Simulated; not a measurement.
Series GeHMe2X: B3LYP-D4/6-31G single points on relaxed structures, gas phase. Binding counts from free atoms in the multiplicity of their measured ground term, without zero-point energy. The structures are stationary points that may keep the symmetry of their start.

| species | atoms | state | geometry | HOMO (eV) | LUMO (eV) | gap (eV) | binding per atom (eV) | point group (within 0.1 Å) |
| --- | --- | --- | --- | --- | --- | --- | --- | --- |
| GeHMe2Br (C2H7BrGe) | 11 | singlet | B3LYP-D4/def2-SVP | -7.47 | -0.27 | 7.20 | 3.49 | Cs |
| GeHMe2Cl (C2H7ClGe) | 11 | singlet | PBE0-D4/def2-SVP | -7.92 | 0.20 | 8.12 | 3.53 | Cs |
| GeHMe2(NCO) (C3H7GeNO) | 13 | singlet | PBE-D4/def2-SVP | -7.50 | 0.81 | 8.31 | 3.98 | Cs |
| GeHMe2(SiH3) (C2H10GeSi) | 14 | singlet | r2SCAN-D4/def2-SVP | -7.47 | 0.89 | 8.36 | 3.37 | – |
| GeHMe2(NHEt) (C4H13GeN) | 19 | singlet | r2SCAN-D4/def2-SVP | -5.66 | 1.54 | 7.20 | 3.75 | – |
| GeHMe2(OiPr) (C5H14GeO) | 21 | singlet | PBE0-D4/def2-SVP | -6.70 | 1.32 | 8.01 | 3.87 | – |

The gap (eV) runs from 7.20 (GeHMe2Br) to 8.36 (GeHMe2(SiH3)).

Run times: 18 of the runs behind this (inputs of 11 to 21 atoms) took 1.1 to 39 s of wall time each (median 7.8 s), on 2 to 4 threads of various AMD EPYC, Arm Neoverse and Intel Xeon processors, plus one NVIDIA H100 GPU for 3 of the runs. The hosts and some GPUs were shared, so the times are rough. The program was a development build.
